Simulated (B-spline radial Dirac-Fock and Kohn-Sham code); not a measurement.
## Electron momentum distribution of Am⁷¹⁺: Compton profiles

System: the Am⁷¹⁺ ion, 1s2 2s2 2p6 3s2 3p6 3d6.

The run's input, task.json:

```json
{"items": [{
  "Z": 95,
  "q": 71,
  "cfg": [[1, 0, 2], [2, 0, 2], [2, 1, 6], [3, 0, 2], [3, 1, 6], [3, 2, 6]],
  "A": 243,
  "rrms": 5.9048,
  "do": ["scatter"],
  "s": [0.0, 0.07, 0.08, 0.1, 0.12, 0.14, 0.17, 0.21, 0.25, 0.3, 0.36, 0.43, 0.51, 0.62, 0.74, 0.89, 1.07, 1.28, 1.54, 1.85, 2.22, 2.67, 3.2],
  "pz": [0, 0.1, 0.15, 0.21, 0.31, 0.45, 0.65, 0.94, 1.4, 2.0, 2.9, 4.2, 6.1, 8.8, 13.0, 19.0, 27.0, 39.0, 57.0, 83.0, 120.0],
  "hv_scatter": [2000, 8047.8, 10000, 20000, 30000, 50000, 100000, 1000000]
}]}
```

Command: `python xray_run.py task.json out`

Calculated with a radial B-spline solver, using the impulse approximation on Dirac-Fock orbitals of the configuration average with a finite nucleus. pz is in atomic units of momentum; subshell profiles are per electron, for a selection of subshells; open shells are spread over both j values by their weights.

| pz | J total | J 3s1/2 | J 3p1/2 | J 3p3/2 | J 3d5/2 |
| --- | --- | --- | --- | --- | --- |
| 6.1 | 0.5253 | 0.0318 | 0.0294 | 0.0319 | 0.0226 |
| 8.8 | 0.4654 | 0.0189 | 0.0261 | 0.0270 | 0.0221 |
| 13 | 0.3557 | 0.00728 | 0.0176 | 0.0160 | 0.0197 |
| 19 | 0.2240 | 0.00443 | 0.00664 | 0.00479 | 0.0131 |
| 27 | 0.1251 | 0.00358 | 0.00163 | 0.00173 | 0.00544 |
| 39 | 0.05879 | 0.000959 | 0.00122 | 0.00148 | 0.00112 |
| 57 | 0.02288 | 0.000152 | 0.000705 | 0.000545 | 0.000112 |
| 83 | 0.008381 | 0.000129 | 0.000201 | 9.77e-05 | 7.09e-06 |
| 120 | 0.002944 | 6.39e-05 | 4.15e-05 | 1.22e-05 | < 1e-6 |

**Question.** What is the peak value J(0), and which subshell contributes most to it?

**Answer.** J(0) = 0.5843. The 3p3/2 subshell gives the largest part, 23 %.

Mean momentum ⟨p⟩ by subshell (a.u.): 1s1/2 119, 2s1/2 42.4, 2p1/2 54.7, 2p3/2 43.2, 3s1/2 21.9, 3p1/2 25.8, 3p3/2 22.5, 3d3/2 26.8, 3d5/2 25.9.
